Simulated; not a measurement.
Problem. The mean radii <r> (bohr) of the occupied orbitals of an atom or ion are listed with their occupations. Calculated with a radial shooting solver on a logarithmic mesh with Libxc functionals: scalar-relativistic Kohn-Sham, LDA (Slater exchange, Perdew-Wang correlation), spin-polarised, spherical densities, finite nucleus; Fermi nuclear charge, rms radius of each element as measured or else 0.836 A^(1/3) + 0.57 fm.

| orbital | occ. | <r> |
|---|---|---|
| 1s up | 1 | 0.01457 |
| 1s down | 1 | 0.01457 |
| 2s up | 1 | 0.06124 |
| 2s down | 1 | 0.06124 |
| 2p up | 3 | 0.05641 |
| 2p down | 3 | 0.05641 |
| 3s up | 1 | 0.1580 |
| 3s down | 1 | 0.1580 |
| 3p up | 3 | 0.1612 |
| 3p down | 3 | 0.1612 |
| 3d up | 5 | 0.1463 |
| 3d down | 5 | 0.1463 |
| 4s up | 1 | 0.3442 |
| 4s down | 1 | 0.3442 |
| 4p up | 3 | 0.3690 |
| 4p down | 3 | 0.3690 |
| 4d up | 5 | 0.3844 |
| 4d down | 5 | 0.3844 |
| 4f up | 7 | 0.3877 |
| 4f down | 7 | 0.3877 |
| 5s up | 1 | 0.7312 |
| 5s down | 1 | 0.7311 |
| 5p up | 3 | 0.8250 |
| 5p down | 3 | 0.8248 |
| 5d up | 5 | 0.9943 |
| 5d down | 5 | 0.9928 |
| 6s up | 1 | 1.644 |
| 6s down | 1 | 1.642 |
| 6p up | 3 | 1.991 |
| 6p down | 2 | 1.994 |

Name the element and its charge. Open shells, if any, are filled with parallel spins first.

Solution. Z = 88, radium, charge +3: Ra3+ in [Hg] 6p5. The 1s radius gives Z: for a bare nucleus <r> = (2 gamma + 1)/(2Z) with gamma = sqrt(1 - (Z/c)^2), 0.01439 bohr for Z = 88, and screening makes it slightly larger (0.01457 here). The occupations add up to 85, and the charge is Z minus that.

The run behind this took 0.26 s of wall time on one thread (processor not recorded).
